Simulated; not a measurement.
Cf III, configuration [Rn] 5f9.5 7p0.5 (fractional occupations, a model configuration). Method: scalar-relativistic Kohn-Sham, LDA (Slater exchange, Perdew-Wang correlation), spin-polarised, spherical densities, finite nucleus; open shells are filled with parallel spins first (spin-orbit coupling, left out, can overturn this in heavy ions); Fermi nuclear charge, rms radius 5.84 fm (estimated from 0.836 A^(1/3) + 0.57 fm); computed with a radial shooting solver on a logarithmic mesh with Libxc functionals.

Unscreened Slater integrals over Kohn-Sham orbitals (hartree). They are taken over the spin-up orbitals.

integral      value
F0(7p,7p)   0.21529
F2(7p,7p)   0.11961
F0(7p,5f)   0.27661
F2(7p,5f)  0.048791
G2(7p,5f)  0.013183
G4(7p,5f)  0.011813
F0(7p,6p)   0.26859
F2(7p,6p)  0.068321
G0(7p,6p)  0.012459
G2(7p,6p)  0.017360
F0(7p,6s)   0.27426
G1(7p,6s)  0.022946
F0(5f,5f)   0.79795
F2(5f,5f)   0.39322
F4(5f,5f)   0.25580
F6(5f,5f)   0.18749
F0(5f,6p)   0.62997
F2(5f,6p)   0.27620
G2(5f,6p)   0.18081
G4(5f,6p)   0.13322
F0(5f,6s)   0.73225
G3(5f,6s)   0.22843
F0(6p,6p)   0.55675
F2(6p,6p)   0.30407
F0(6p,6s)   0.61176
G1(6p,6s)   0.37422
F0(6s,6s)   0.69584

Derived for the open shells (J is the average intra-shell exchange parameter used in DFT+U). 5f: F4/F2 = 0.651, F6/F2 = 0.477, J = (286 F2 + 195 F4 + 250 F6)/6435 = 0.03251 hartree. 7p: J = F2/5 = 0.02392 hartree.

The run behind this needed 0.38 s of wall time on one thread (processor not recorded).
